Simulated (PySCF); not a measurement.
Compounds:

A. SMILES [nH]1c(CC)ncc1
B. `InChI=1S/C8H10/c1-2-5-8-6-3-4-7-8/h2-3,5-7H,4H2,1H3/b5-2-`
C. `InChI=1S/C5H9NO3/c1-6(2)5(8)3-9-4-7/h4H,3H2,1-2H3`

Spectrum 1. 13C{1H} NMR (computed): δ 167.9 (C), 166.5 (CH), 65.0 (CH2), 36.0 (CH3), 35.3 (CH3).

Spectrum 2. 13C{1H} NMR (computed): δ 149.5 (C), 145.2 (CH), 141.0 (CH), 138.0 (CH), 137.6 (CH), 131.8 (CH), 47.9 (CH2), 19.2 (CH3).

Spectrum 3. 13C{1H} NMR (computed): δ 151.4 (C), 134.8 (CH), 117.8 (CH), 27.2 (CH2), 19.0 (CH3).

Fast rotation and ring inversion assumed for equivalent nuclei, no solvent model, single conformer, non-relativistic Hamiltonian. σ from GIAO-PBE0/pcSseg-1; coordinates at the GFN2-xTB level; PySCF.

Scale: 13C (σref 186.93) against TMS (reference shieldings calculated alike). Shifts are as computed. Against solution values, carbons near 30 ppm lie about +3 ppm off and those near 130 ppm about +5 ppm (rms about the fit 2.1 ppm; single classes can miss by 10 ppm). Of 1328 compounds with measured shifts, 309 miss one by over three times the rms of a fit or turn the order of signals round; such compounds aren't used in these exercises. Signals without a measured value on file couldn't be tested in this way; 1H shifts scatter by 0.2 ppm about their fit, and single ones miss by 0.5 ppm. Groups on amide-type nitrogens are kept apart (slow C–N rotation).

Which spectrum belongs to which compound?

Results:

1–C, 2–B, 3–A.

- Spectrum 1 (C): 5 13C signals; δC 167.9 is an amide carbonyl carbon; δC 166.5 is an ester carbonyl carbon.
- Spectrum 2 (B): 8 13C signals; δC 149.5 is a fully substituted alkene carbon; δC 145.2 is an alkene CH.
- Spectrum 3 (A): 5 13C signals; δC 27.2 is an sp3 CH2 on an aromatic ring; δC 19.0 is a methyl carbon.

Time and hardware: 3 timed runs behind this (PBE0/pcSseg-1 NMR shielding; inputs of 15 to 18 atoms) took 9.1 to 97 s of wall time each, on one thread of AMD EPYC 9R45 or Intel Xeon Platinum 8488C (where recorded). Some hosts were shared, so the times are rough.
